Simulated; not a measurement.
The thulium ion Tm25+, 44 electrons, occupied as [Ar] 3d10 4s2 4p5.75 4d8 5d0.25 (fractional occupations, a model configuration). Calculated with a radial shooting solver on a logarithmic mesh with Libxc functionals: non-relativistic Kohn-Sham, OLYP, spin-polarised, spherical densities, point nucleus; open shells are filled with parallel spins first (spin-orbit coupling, left out, can overturn this in heavy ions); relativity is left out, which matters for an element this heavy.

Unscreened Slater integrals over Kohn-Sham orbitals (hartree). They are taken over the spin-up orbitals.

F0(5d,5d): 0.93677
F2(5d,5d): 0.49217
F4(5d,5d): 0.34228
F0(5d,4d): 1.1463
F2(5d,4d): 0.38726
F4(5d,4d): 0.20340
G0(5d,4d): 0.094648
G2(5d,4d): 0.12001
G4(5d,4d): 0.10443
F0(5d,4p): 1.1437
F2(5d,4p): 0.38450
G1(5d,4p): 0.090797
G3(5d,4p): 0.094748
F0(5d,4s): 1.1439
G2(5d,4s): 0.088715
F0(4d,4d): 1.8074
F2(4d,4d): 0.92845
F4(4d,4d): 0.63110
F0(4d,4p): 1.8012
F2(4d,4p): 0.93146
G1(4d,4p): 1.1554
G3(4d,4p): 0.74069
F0(4d,4s): 1.8032
G2(4d,4s): 0.89342
F0(4p,4p): 1.7992
F2(4p,4p): 0.94671
F0(4p,4s): 1.8012
G1(4p,4s): 1.2248
F0(4s,4s): 1.8040

Derived for the open shells (J is the average intra-shell exchange parameter used in DFT+U). 4p: J = F2/5 = 0.1893 hartree. 4d: Racah B = F2/49 - 5 F4/441 = 0.01179 hartree, C = 35 F4/441 = 0.05009 hartree, C/B = 4.25, F4/F2 = 0.680, J = (F2 + F4)/14 = 0.1114 hartree. 5d: Racah B = F2/49 - 5 F4/441 = 0.006164 hartree, C = 35 F4/441 = 0.02716 hartree, C/B = 4.41, F4/F2 = 0.695, J = (F2 + F4)/14 = 0.05960 hartree.

Run time: the calculation behind this took 0.22 s on one thread of Arm Neoverse N1. The host was shared with other jobs.
